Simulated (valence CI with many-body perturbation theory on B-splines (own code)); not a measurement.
Results of a calculation; reference values are marked as such.
## Level structure of Og CXIV

Level of theory: relativistic CI+MBPT: three valence electrons over a frozen Dirac-Fock core [He], a basis of 11 s, 11 p, 9 d, 7 f, 5 g, 2 h, 1 i functions for each j, with the one-electron correlation potential Σ1, the two-electron term Σ2, the three-electron term Σ3, Breit, model QED; selected CI, second order for the rest (own B-spline code, finite nucleus).

No measured spectrum was set against this ion. As an estimate, large intervals hold to a few tenths of a per cent, small ones and those within an open d or f shell to about a per cent. The start configuration was taken from a lighter ion of the sequence.

Levels 46 to 90 of 98, with energies above the lowest level, (2s^2 2p1/2) J=1/2. "Leading %" is the weight of the configuration and term that name the level; weights of strongly mixed levels are sums over their largest components and can fall short. In the jj column 3d3/2^4 stands for four electrons in 3d with j = 3/2.

```csv
No.,Configuration,Term,J,E (eV),Leading %,Leading jj,Second component,g
46,2s.2p.4s,4P°,1/2,48839,84,2s 2p1/2 4s (99 %),16 % 2s.2p.4s 2P°,2.296
47,2s.2p.4p,4D,1/2,48864,71,2s 2p1/2 4p1/2 (100 %),22 % 2s.2p.4p 2P,0.239
48,2s.2p.4s,4P°,3/2,48869,56,2s 2p1/2 4s (100 %),44 % 2s.2p.4s 2P°,1.438
49,2s.2p.4s,2P°,1/2,48893,94,2s 2p1/2 4s (99 %),5 % 2s.2p.4s 4P°,0.573
50,2s.2p.4p,4D,3/2,48894,37,2s 2p1/2 4p1/2 (100 %),37 % 2s.2p.4p 2D,0.992
51,2s.2p.4p,4P,1/2,48932,43,2s 2p1/2 4p1/2 (100 %),32 % 2s.2p.4p 2S,1.746
52,2p2.4s,4P,1/2,49294,43,2p1/2^2 4s (95 %),31 % 2p2.4s 2S,1.967
53,2p2.4p,2P°,1/2,49314,48,2p1/2^2 4p1/2 (95 %),35 % 2p2.4p 4D°,0.630
54,2s2.4p,2P°,3/2,50617,95,2s^2 4p3/2 (95 %),,1.310
55,2s2.4d,2D,3/2,50652,95,2s^2 4d3/2 (95 %),,0.775
56,2s.2p.4p,4P,3/2,50759,32,2s 2p1/2 4p3/2 (100 %),26 % 2s.2p.4p 4D,1.376
57,2s.2p.4d,4F°,3/2,50790,56,2s 2p1/2 4d3/2 (100 %),16 % 2s.2p.4d 2D°,0.684
58,2s.2p.4p,2D,5/2,50791,44,2s 2p1/2 4p3/2 (100 %),39 % 2s.2p.4p 4D,1.255
59,2s.2p.4p,2D,3/2,50794,41,2s 2p1/2 4p3/2 (100 %),27 % 2s.2p.4p 2P,1.206
60,2s.2p.4p,2P,1/2,50794,45,2s 2p1/2 4p3/2 (100 %),22 % 2s.2p.4p 2S,1.400
61,2s.2p.4d,2F°,5/2,50820,40,2s 2p1/2 4d3/2 (100 %),34 % 2s.2p.4d 4F°,0.936
62,2s.2p.4d,2D°,3/2,50827,29,2s 2p1/2 4d3/2 (100 %),22 % 2s.2p.4d 2P°,0.975
63,2s.2p.4d,4D°,1/2,50831,50,2s 2p1/2 4d3/2 (100 %),44 % 2s.2p.4d 2P°,0.509
64,2s2.4d,2D,5/2,51027,95,2s^2 4d5/2 (95 %),,1.178
65,2s2.4f,2F°,5/2,51040,95,2s^2 4f5/2 (95 %),,0.834
66,2s.2p.4d,4D°,5/2,51165,29,2s 2p1/2 4d5/2 (100 %),27 % 2s.2p.4d 4P°,1.242
67,2s.2p.4f,4G,5/2,51175,41,2s 2p1/2 4f5/2 (100 %),19 % 2s.2p.4f 2D,0.844
68,2s.2p.4d,2F°,7/2,51194,44,2s 2p1/2 4d5/2 (100 %),34 % 2s.2p.4d 4F°,1.176
69,2s.2p.4d,2P°,3/2,51196,16,2s 2p1/2 4d5/2 (57 %),16 % 2s.2p.4d 2D°,1.232
70,2s.2p.4d,2F°,5/2,51201,37,2s 2p1/2 4d5/2 (100 %),30 % 2s.2p.4d 2D°,1.112
71,2s.2p.4f,2G,7/2,51206,42,2s 2p1/2 4f5/2 (100 %),31 % 2s.2p.4f 4G,0.931
72,2s2.4f,2F°,7/2,51209,95,2s^2 4f7/2 (95 %),,1.121
73,2s.2p.4f,4G,5/2,51209,32,2s 2p1/2 4f5/2 (100 %),31 % 2s.2p.4f 2F,0.862
74,2s.2p.4f,4F,3/2,51210,44,2s 2p1/2 4f5/2 (98 %),43 % 2s.2p.4f 2D,0.699
75,2p2.4p,2P°,3/2,51216,18,2p1/2^2 4p3/2 (54 %),13 % 2s.2p.4d 2P°,1.255
76,2p2.4d,2D,3/2,51235,44,2p1/2^2 4d3/2 (93 %),29 % 2p2.4d 4F,0.774
77,2s.2p.4f,4D,7/2,51344,26,2s 2p1/2 4f7/2 (100 %),26 % 2s.2p.4f 4F,1.133
78,2s.2p.4f,2G,9/2,51376,44,2s 2p1/2 4f7/2 (100 %),31 % 2s.2p.4f 4G,1.133
79,2s.2p.4f,2F,7/2,51378,32,2s 2p1/2 4f7/2 (100 %),29 % 2s.2p.4f 4D,1.112
80,2s.2p.4f,2D,5/2,51379,42,2s 2p1/2 4f7/2 (100 %),26 % 2s.2p.4f 2F,1.106
81,2p2.4d,2D,5/2,51610,39,2p1/2^2 4d5/2 (95 %),16 % 2p2.4d 4D,1.178
82,2p2.4f,2F°,5/2,51616,44,2p1/2^2 4f5/2 (95 %),27 % 2p2.4f 4G°,0.834
83,2p2.4f,2F°,7/2,51785,40,2p1/2^2 4f7/2 (95 %),16 % 2p2.4f 2G°,1.121
84,2s.2p.3s,4P°,5/2,52427,100,2s 2p3/2 3s (100 %),,1.496
85,2s.2p.3s,2P°,3/2,52495,72,2s 2p3/2 3s (99 %),28 % 2s.2p.3s 4P°,1.320
86,2s.2p.3p,2D,5/2,52546,44,2s 2p3/2 3p1/2 (98 %),38 % 2s.2p.3p 4D,1.229
87,2s.2p.3p,4P,3/2,52561,44,2s 2p3/2 3p1/2 (99 %),28 % 2s.2p.3p 4S,1.548
88,2s.2p.3s,2P°,1/2,52633,89,2s 2p3/2 3s (100 %),11 % 2s.2p.3s 4P°,0.800
89,2s.2p.3s,2P°,3/2,52660,82,2s 2p3/2 3s (98 %),16 % 2s.2p.3s 4P°,1.320
90,2s.2p.3p,2P,1/2,52725,36,2s 2p3/2 3p1/2 (80 %),18 % 2s.2p.3p 2S,1.243
```

Timing: the run behind this took 1.8 min on one thread of Arm Neoverse V1. The host was shared, so the time is rough.
